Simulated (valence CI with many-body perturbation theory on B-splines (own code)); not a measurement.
# E1 line list for Es LXVIII

Calculated by configuration interaction combined with many-body perturbation theory (CI+MBPT): four valence electrons over a frozen Dirac-Fock core [Ar] 3d10, radial functions for each j: 11 s, 11 p, 10 d, 8 f, 5 g, 2 h, with the one-electron correlation potential Σ1 (screened to all orders), the two-electron term Σ2, the three-electron term Σ3, Breit, model QED; selected single and double excitations, second order for the rest, scaled by the run's own slope (own B-spline code, finite nucleus).

The last digits are not significant, and no measured levels were compared; by estimate large intervals hold to a few tenths of a per cent, small ones and those within an open d or f shell to about a per cent. Among the levels kept, up to 540 cm⁻¹ of a level comes from second order outside the variational space, and about a tenth of that is noise between levels of different J, which matters for small intervals.

Lines 151 to 200 of 550 in falling wavelength, among levels below 14767 × 10³ cm⁻¹, chosen from the strongest by gf and those to the six lowest levels. Wavelengths and rates use the calculated energies. Electric multipoles are in the length gauge, E1 and E2 with the static RPA response of the core. Weak lines are less certain than strong ones. Lines between different terms over intervals too small for the method are left out, as are lines whose strength nearly cancels. The highest levels of a list are the least certain.

Levels are named by their leading jj configuration (3d3/2^4 stands for four electrons in 3d with j = 3/2), which in mixed levels can hold well under half, so a name can repeat and another be missing. Letters in brackets count levels of one name in rising energy.

| λ vac (Å) | Upper | Lower | A (s⁻¹) | S (a.u.) with core polarisation | S without |
| --- | --- | --- | --- | --- | --- |
| 36.65 | (4s 4p1/2 4d5/2^2) J=2 [b] | (4s 4p1/2 4p3/2 4d5/2) J=1 [c] | 2.89e+11 | 3.51e-02 | 3.66e-02 |
| 36.64 | (4s^2 4d3/2 4d5/2) J=3 | (4s^2 4p3/2 4d3/2) J=3 | 2.94e+11 | 4.99e-02 | 5.20e-02 |
| 36.63 | (4s 4p1/2 4d3/2 4d5/2) J=1 [b] | (4s 4p1/2 4p3/2 4d3/2) J=1 [c] | 3.13e+11 | 2.28e-02 | 2.38e-02 |
| 36.61 | (4s 4p1/2 4d3/2 4d5/2) J=3 [b] | (4s 4p1/2 4p3/2 4d3/2) J=2 [b] | 2.42e+11 | 4.11e-02 | 4.28e-02 |
| 36.57 | (4s 4p1/2 4d3/2 4d5/2) J=1 [c] | (4s 4p1/2 4p3/2 4d3/2) J=0 [b] | 2.62e+11 | 1.90e-02 | 1.98e-02 |
| 36.56 | (4s 4p1/2 4d5/2^2) J=4 [a] | (4s 4p1/2 4p3/2 4d5/2) J=3 [b] | 5.53e+11 | 1.20e-01 | 1.25e-01 |
| 36.55 | (4s 4p1/2 4d5/2^2) J=1 [a] | (4s 4p1/2 4p3/2 4d5/2) J=0 | 4.64e+11 | 3.35e-02 | 3.50e-02 |
| 36.52 | (4p1/2^2 4p3/2 4d5/2) J=2 | (4p1/2^2 4p3/2^2) J=2 | 5.84e+11 | 7.02e-02 | 7.31e-02 |
| 36.48 | (4s 4p1/2 4p3/2 4d5/2) J=1 [a] | (4s 4p1/2 4p3/2^2) J=0 | 3.58e+11 | 2.57e-02 | 2.68e-02 |
| 36.46 | (4s 4p1/2 4d5/2^2) J=1 [a] | (4s 4p1/2 4p3/2 4d5/2) J=1 [c] | 7.90e+11 | 5.67e-02 | 5.91e-02 |
| 36.44 | (4s 4p1/2 4p3/2 4d5/2) J=3 [a] | (4s 4p1/2 4p3/2^2) J=3 | 1.07e+11 | 1.79e-02 | 1.87e-02 |
| 36.43 | (4s 4p1/2^2 4d5/2) J=2 | (4s 4p1/2^2 4p3/2) J=1 | 8.68e+11 | 1.04e-01 | 1.08e-01 |
| 36.43 | (4s^2 4d3/2 4d5/2) J=4 | (4s^2 4p3/2 4d3/2) J=3 | 9.56e+10 | 2.05e-02 | 2.15e-02 |
| 36.42 | (4s^2 4d3/2 4d5/2) J=3 | (4s^2 4p3/2 4d3/2) J=2 | 1.29e+11 | 2.15e-02 | 2.25e-02 |
| 36.38 | (4s 4p1/2 4d3/2 4d5/2) J=3 [c] | (4s 4p1/2 4p3/2 4d3/2) J=2 [c] | 1.30e+11 | 2.16e-02 | 2.25e-02 |
| 36.38 | (4s^2 4d5/2^2) J=4 | (4s^2 4p3/2 4d5/2) J=3 | 2.28e+12 | 4.88e-01 | 5.09e-01 |
| 36.33 | (4s 4p1/2 4d3/2 4d5/2) J=5 | (4s 4p1/2 4p3/2 4d3/2) J=4 | 1.93e+11 | 5.03e-02 | 5.24e-02 |
| 36.29 | (4s 4p1/2 4d3/2 4d5/2) J=3 [a] | (4s 4p1/2 4p3/2 4d3/2) J=3 [a] | 2.79e+11 | 4.61e-02 | 4.80e-02 |
| 36.29 | (4s 4p1/2 4d5/2^2) J=3 [a] | (4s 4p1/2 4p3/2 4d5/2) J=4 [c] | 1.59e+11 | 2.63e-02 | 2.74e-02 |
| 36.27 | (4s 4p1/2 4d3/2 4d5/2) J=1 [b] | (4s 4p1/2 4p3/2 4d3/2) J=1 [b] | 3.51e+11 | 2.48e-02 | 2.58e-02 |
| 36.15 | (4s^2 4p3/2 4d5/2) J=2 | (4s^2 4p3/2^2) J=2 | 7.74e+11 | 9.02e-02 | 9.40e-02 |
| 36.12 | (4s 4p1/2 4d5/2^2) J=2 [a] | (4s 4p1/2 4p3/2 4d5/2) J=1 [a] | 3.71e+11 | 4.31e-02 | 4.49e-02 |
| 36.12 | (4s^2 4d5/2^2) J=2 | (4s^2 4p3/2 4d5/2) J=3 | 3.06e+11 | 3.56e-02 | 3.72e-02 |
| 36.11 | (4s 4p1/2 4d3/2 4d5/2) J=1 [c] | (4s 4p1/2 4p3/2 4d3/2) J=1 [d] | 5.61e+11 | 3.91e-02 | 4.07e-02 |
| 36.07 | (4s 4p1/2 4d3/2 4d5/2) J=3 [c] | (4s 4p1/2 4p3/2 4d3/2) J=3 [b] | 1.83e+11 | 2.97e-02 | 3.10e-02 |
| 36.06 | (4s 4p1/2 4d5/2^2) J=0 | (4s 4p1/2 4p3/2 4d5/2) J=1 [b] | 1.29e+12 | 2.98e-02 | 3.11e-02 |
| 36.04 | (4s 4p1/2 4d3/2 4d5/2) J=4 [a] | (4s 4p1/2 4p3/2 4d3/2) J=3 [a] | 2.63e+11 | 5.46e-02 | 5.69e-02 |
| 35.98 | (4s 4p1/2 4d5/2^2) J=5 | (4s 4p1/2 4p3/2 4d5/2) J=4 [b] | 8.39e+11 | 2.12e-01 | 2.21e-01 |
| 35.94 | (4s 4p1/2 4d5/2^2) J=1 [b] | (4s 4p1/2 4p3/2 4d5/2) J=2 [d] | 1.20e+12 | 8.27e-02 | 8.63e-02 |
| 35.90 | (4s^2 4p1/2 4d5/2) J=2 | (4s^2 4p1/2 4p3/2) J=2 | 1.56e+11 | 1.78e-02 | 1.86e-02 |
| 35.90 | (4s 4p1/2 4d3/2 4d5/2) J=2 [b] | (4s 4p1/2 4p3/2 4d3/2) J=2 [b] | 5.48e+11 | 6.25e-02 | 6.52e-02 |
| 35.89 | (4s^2 4d3/2 4d5/2) J=2 | (4s^2 4p3/2 4d3/2) J=1 | 1.59e+11 | 1.81e-02 | 1.89e-02 |
| 35.87 | (4s 4p1/2 4d5/2^2) J=4 [a] | (4s 4p1/2 4p3/2 4d5/2) J=3 [a] | 1.20e+12 | 2.45e-01 | 2.55e-01 |
| 35.87 | (4s 4p1/2 4d3/2 4d5/2) J=2 [c] | (4s 4p1/2 4p3/2 4d3/2) J=2 [c] | 2.39e+11 | 2.72e-02 | 2.84e-02 |
| 35.84 | (4s 4p1/2 4d3/2 4d5/2) J=3 [a] | (4s 4p1/2 4p3/2 4d3/2) J=2 [a] | 3.35e+11 | 5.33e-02 | 5.55e-02 |
| 35.83 | (4s 4p1/2 4d3/2 4d5/2) J=4 [b] | (4s 4p1/2 4p3/2 4d3/2) J=4 | 1.55e+11 | 3.16e-02 | 3.29e-02 |
| 35.81 | (4s 4p1/2 4p3/2 4d5/2) J=2 [a] | (4s 4p1/2 4p3/2^2) J=2 [a] | 7.51e+11 | 8.51e-02 | 8.87e-02 |
| 35.79 | (4p1/2^2 4p3/2 4d5/2) J=1 | (4p1/2^2 4p3/2^2) J=0 | 9.55e+11 | 6.48e-02 | 6.75e-02 |
| 35.76 | (4s 4p1/2 4p3/2 4d5/2) J=3 [b] | (4s 4p1/2 4p3/2^2) J=3 | 7.04e+11 | 1.11e-01 | 1.16e-01 |
| 35.73 | (4s 4p1/2 4d5/2^2) J=1 [b] | (4s 4p1/2 4p3/2 4d5/2) J=1 [c] | 4.79e+11 | 3.23e-02 | 3.37e-02 |
| 35.73 | (4s 4p1/2 4p3/2 4d5/2) J=0 | (4s 4p1/2 4p3/2^2) J=1 [b] | 1.08e+12 | 2.42e-02 | 2.53e-02 |
| 35.71 | (4s^2 4p1/2 4d5/2) J=3 | (4s^2 4p1/2 4p3/2) J=2 | 1.02e+12 | 1.60e-01 | 1.67e-01 |
| 35.70 | (4s 4p1/2 4d5/2^2) J=2 [b] | (4s 4p1/2 4p3/2 4d5/2) J=1 [b] | 3.83e+11 | 4.29e-02 | 4.47e-02 |
| 35.67 | (4s 4p1/2 4d3/2 4d5/2) J=2 [c] | (4s 4p1/2 4p3/2 4d3/2) J=1 [b] | 1.73e+11 | 1.93e-02 | 2.01e-02 |
| 35.66 | (4s 4p1/2 4d3/2 4d5/2) J=1 [b] | (4s 4p1/2 4p3/2 4d3/2) J=2 [b] | 2.80e+11 | 1.88e-02 | 1.96e-02 |
| 35.61 | (4s 4p1/2 4p3/2 4d5/2) J=2 [d] | (4s 4p1/2 4p3/2^2) J=1 [b] | 1.86e+11 | 2.07e-02 | 2.16e-02 |
| 35.59 | (4s^2 4p1/2 4f5/2) J=2 | (4s^2 4p1/2 4d3/2) J=1 | 5.78e+11 | 6.43e-02 | 6.70e-02 |
| 35.59 | (4s^2 4d3/2 4d5/2) J=2 | (4s^2 4p3/2 4d3/2) J=2 | 6.45e+11 | 7.17e-02 | 7.47e-02 |
| 35.54 | (4s 4p1/2 4p3/2 4f5/2) J=2 [c] | (4s 4p1/2 4p3/2 4d3/2) J=1 [d] | 6.89e+11 | 7.64e-02 | 7.95e-02 |
| 35.53 | (4s 4p1/2 4d5/2^2) J=4 [b] | (4s 4p1/2 4p3/2 4d5/2) J=4 [c] | 4.84e+11 | 9.64e-02 | 1.01e-01 |

Timing: the run behind this took 2.6 min of wall time on one thread of Arm Neoverse V2. The host was shared, so the time is rough.
